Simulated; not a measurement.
Reactions of `NCB(O)O`.

Isolated molecules relaxed with PBE0-D4/def2-TZVP; ΔE leaves out vibrations. CBS: MP2 limit from def2 TZ/QZ plus the TZ coupled-cluster correction, frozen cores. This one scheme is used for every species. Functionals use def2-TZVPP. B3LYP here is the variant with VWN-RPA as its local correlation; programs differ in this. Elements past krypton have def2 core potentials. For Br, I, Te outer-core shells are correlated without core-valence functions, which leaves a few kJ/mol of doubt a bond. Scalar relativity is left out up to krypton. Each species was taken in one conformer, which may not be the lowest.

```csv
reaction,B3LYP-D4 (kJ/mol),ωB97M-V (kJ/mol),MP2/CBS(def2) (kJ/mol)
`NCB(O)O` + H–F → `OB(O)CF` + NH₃,34,38,53
`NCB(O)O` + `FCI` → `OB(O)CI` + `NCF`,-42,-41,-47
`NCB(O)O` + HBr → `OB(O)Br` + CH₃NH₂,-60,-58,-67
`NCB(O)O` + `CCS` → `CCSB(O)O` + CH₃NH₂,-49,-45,-53
`NCB(O)O` + `CC1C=N1` → `NCBO` + `CC1(O)C=N1`,180,179,185
`NCB(O)O` + `CC(C)[TeH]` → `CC(C)[Te]B(O)O` + CH₃NH₂,-25,-21,-38
`NCB(O)O` + `C[SiH2]O` → `C[SiH2]OB(O)O` + CH₃NH₂,-120,-115,-116
`NCB(O)O` + `CBO` → `CBOCN` + `OBO`,69,74,78
`NCB(O)O` + `BNC` → `BN(C)CN` + `OBO`,53,55,52
`NCB(O)O` + `Cc1ccc[nH]1` → `OB(O)c1ccc[nH]1` + `CCN`,-24,-19,-25
```

Give the CCSD(T)/CBS values in the same order. (Best estimate.)

The program gave: 46, -44, -61, -48, 182, -29, -117, 75, 53, -23 kJ/mol.

Largest T1 diagnostic: 0.013, for `OBO`.

Wall-clock times of runs on species here: PBE0-D4/def2-TZVP vibrational analysis (19 runs), 1.2 s to 3.1 min each. They ran on 2 to 4 threads of various AMD EPYC, Arm Neoverse and Intel Xeon processors (where recorded), plus one NVIDIA H100 GPU for one of the runs. Some shared hosts and GPUs; development build.
